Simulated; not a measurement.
Reactions of `N[SiH]([SiH3])Cl`.

Program: an electronic-structure code. Geometries: PBE0-D4/def2-TZVP. ΔE: electronic, gas phase. CCSD(T)/CBS is the MP2 limit (def2-TZVPP, def2-QZVPP) plus CCSD(T) − MP2 in def2-TZVPP, frozen cores. This one scheme is used for every species, atoms too. DFT in def2-TZVPP. No spin–orbit coupling; open shells (•) take unrestricted orbitals. Spin–orbit coupling would lower the free atoms: a little for Cl, F. One conformer a species, not always the lowest.

```
                                                                  reaction  CCSD(T)/CBS(def2) (eV)
 `N[SiH]([SiH3])Cl` + `B[Si](O)(F)F` → `N[SiH](O)Cl` + `B[Si](F)(F)[SiH3]`                    0.23
   `N[SiH]([SiH3])Cl` + `CS[SiH](F)S` → `N[SiH]([SiH3])S` + `CS[SiH](F)Cl`                    0.07
               `N[SiH]([SiH3])Cl` + `OCF` → `N[Si@@H](Cl)[C@H](O)F` + SiH₄                       ?
                     `N[SiH]([SiH3])Cl` + CH₃SH → `CS[SiH](N)[SiH3]` + HCl                    0.43
                    `N[SiH]([SiH3])Cl` + CH₃OH → `CO[SiH]([SiH3])Cl` + NH₃                   -0.46
                    `N[SiH]([SiH3])Cl` + `C=N` → `C=N[SiH](N)[SiH3]` + HCl                       ?
`N[SiH]([SiH3])Cl` + `CN[SiH](N)F` → `N[Si@H](F)N[Si@@H](N)Cl` + `C[SiH3]`                   -1.67
                        `N[SiH]([SiH3])Cl` + F• → `N[Si]([SiH3])Cl`• + H–F                   -2.05
                       `N[SiH]([SiH3])Cl` + Cl• → `N[Si]([SiH3])Cl`• + HCl                   -0.54
               `N[SiH]([SiH3])Cl` + `O[SiH3]` → `N[SiH](Cl)O[SiH3]` + SiH₄                       ?
```

Q: Fill in the missing values. (Best estimate.)

A: Computed: `N[SiH]([SiH3])Cl` + `OCF` → `N[Si@@H](Cl)[C@H](O)F` + SiH₄: +0.21 eV; `N[SiH]([SiH3])Cl` + `C=N` → `C=N[SiH](N)[SiH3]` + HCl: +0.69 eV; `N[SiH]([SiH3])Cl` + `O[SiH3]` → `N[SiH](Cl)O[SiH3]` + SiH₄: -1.40 eV.

Largest T1 diagnostic: 0.015, for `N[Si]([SiH3])Cl`•.

Wall-clock times of runs on species here (2 to 14 atoms): PBE0-D4/def2-TZVPP single point (25 runs), 0.15 to 8.1 s each on 2 to 4 threads, plus one NVIDIA H100 GPU for 3 of the runs; PBE0-D4/def2-TZVP vibrational analysis (21 runs), 1.2 s to 3.4 min each on 2 to 4 threads, plus one NVIDIA H100 GPU for one of the runs. They ran on various AMD EPYC, Arm Neoverse and Intel Xeon processors (where recorded). Some hosts and some GPUs were shared with other jobs. The program was a development build.
